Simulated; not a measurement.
The numbers below are computed, except where a source is named.
Valence configurations of Cm+ (all share [Rn]). Code: a radial shooting solver on a logarithmic mesh with Libxc functionals. Model: Dirac Kohn-Sham, BLYP, spin-unpolarised, spherical densities, finite nucleus; open shells fill j = l - 1/2 first; Fermi nuclear charge, rms radius 5.8153 fm. Energies are relative to 5f7 7s2; eigenvalues in eV.

valence          E (eV)  e(5f5/2)  e(5f7/2)  e(6d3/2)  e(7p1/2)  e(7s1/2)
5f8 7s1          -0.918    -9.613    -8.322         -         -    -9.165
5f7 7s2           0.000   -14.602   -13.211         -         -   -10.407
5f7.5 6d0.5 7s1   0.046   -11.328    -9.991    -7.499         -    -9.491
5f7 6d1 7s1       1.586   -13.115   -11.732    -8.048         -    -9.792
5f6.5 6d0.5 7s2   2.431   -16.515   -15.080    -9.571         -   -10.699
5f7 7s1 7p1       3.754   -15.620   -14.227         -    -7.191   -11.001
5f6.5 7s2 7p0.5   3.885   -17.855   -16.413         -    -7.355   -11.321
5f6 6d1 7s2       5.518   -18.471         -   -10.145         -   -10.970
5f6.5 7s1.5 7p1   5.881   -18.350   -16.907         -    -7.584   -11.603
5f6 7s2 7p1       9.080   -21.206         -         -    -7.973   -12.203

NIST lists [Rn] 5f7 7s2 as the ground configuration; this level of theory puts 5f8 7s1 lower, by 0.918 eV. The energies are those of spherical spin-averaged densities, not of single terms.

Timing: 10 timed runs behind this took 0.18 to 0.21 s of wall time each (median 0.2 s), on one thread of Arm Neoverse V2. The hosts were shared with other jobs, which can slow a run.
